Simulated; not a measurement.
Species: AlH5S, charge 0, singlet. AlH5S (SMILES S.[AlH3]).
B3LYP-D3(BJ)/def2-TZVP minimum from the program:
```xyz
7

Al    -1.0001    -0.8885     0.2472
H     -0.3750    -1.4913     1.5770
H     -2.1657     0.1847     0.3568
H     -0.8474    -1.7097    -1.1048
S      0.8741     0.8374    -0.1326
H      1.8392    -0.0124    -0.5260
H      0.5639     1.1814    -1.3950
```

Quantity: atomisation energy (electronic, to ground-state atoms), in kcal/mol. UHF or UKS for unpaired electrons; spin-orbit terms are left out. CBS(X,Y): correlation extrapolated as X^-3, Hartree-Fock from the larger set (Q,5: extrapolated as (X+1)exp(-9√X)). A bracket is a step between two methods taken in the basis named. The functionals are non-relativistic, so their misses hold any scalar relativity. Double hybrids freeze cores in their MP2 part. '+ core + X2C': CCSD(T) terms for core correlation (cc-pwCVTZ, 1s frozen past Ne) and scalar relativity (cc-pVTZ-DK). For partners of very few electrons the exact lower level stands in for a higher one.

CCSD(T)/CBS(cc-pV(Q+d)Z,cc-pV(5+d)Z) + [CCSDT(Q) - CCSD(T)]/cc-pV(T+d)Z + core + X2C gives 410.1 kcal/mol.

How far off this value is PBE/def2-TZVPD, in which direction, and which of these levels come nearer: r2SCAN/def2-TZVPD, B3LYP/def2-TZVPD, B2PLYP/def2-TZVPD, CCSD(T)/CBS(cc-pV(Q+d)Z,cc-pV(5+d)Z) + core + X2C?

PBE gives 399.4 kcal/mol, 10.7 kcal/mol below it. Differences of the others: r2SCAN/def2-TZVPD -1.4; B3LYP/def2-TZVPD -5.1; B2PLYP/def2-TZVPD -10.1; CCSD(T)/CBS(cc-pV(Q+d)Z,cc-pV(5+d)Z) + core + X2C -0.2 kcal/mol. Nearer than PBE: r2SCAN/def2-TZVPD, B3LYP/def2-TZVPD, B2PLYP/def2-TZVPD, CCSD(T)/CBS(cc-pV(Q+d)Z,cc-pV(5+d)Z) + core + X2C.
